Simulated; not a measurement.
The numbers below are computed, except where a source is named.
Md VI, 96 electrons, occupied as [Xe] 4f14 5d9 5f11 6s2 6p6 (not the ground configuration). Code: a radial shooting solver on a logarithmic mesh with Libxc functionals. Model: scalar-relativistic Kohn-Sham, r2SCAN, spin-polarised, spherical densities, finite nucleus; open shells are filled with parallel spins first (spin-orbit coupling, left out, can overturn this in heavy ions); meta-GGA in the generalised Kohn-Sham scheme; Fermi nuclear charge, rms radius 5.89 fm (estimated from 0.836 A^(1/3) + 0.57 fm).

Unscreened Slater integrals over Kohn-Sham orbitals (hartree). They are taken over the spin-up orbitals.

F0(5f,5f): 0.95089
F2(5f,5f): 0.48096
F4(5f,5f): 0.31770
F6(5f,5f): 0.23471
F0(5f,6p): 0.72262
F2(5f,6p): 0.30994
G2(5f,6p): 0.17667
G4(5f,6p): 0.13585
F0(5f,6s): 0.82793
G3(5f,6s): 0.23893
F0(6p,6p): 0.62928
F2(6p,6p): 0.34695
F0(6p,6s): 0.68260
G1(6p,6s): 0.42316
F0(6s,6s): 0.76105

Derived for the open shells (J is the average intra-shell exchange parameter used in DFT+U). 5f: F4/F2 = 0.661, F6/F2 = 0.488, J = (286 F2 + 195 F4 + 250 F6)/6435 = 0.04012 hartree.

Time and hardware: the calculation behind this took 0.63 s on one thread (processor not recorded).
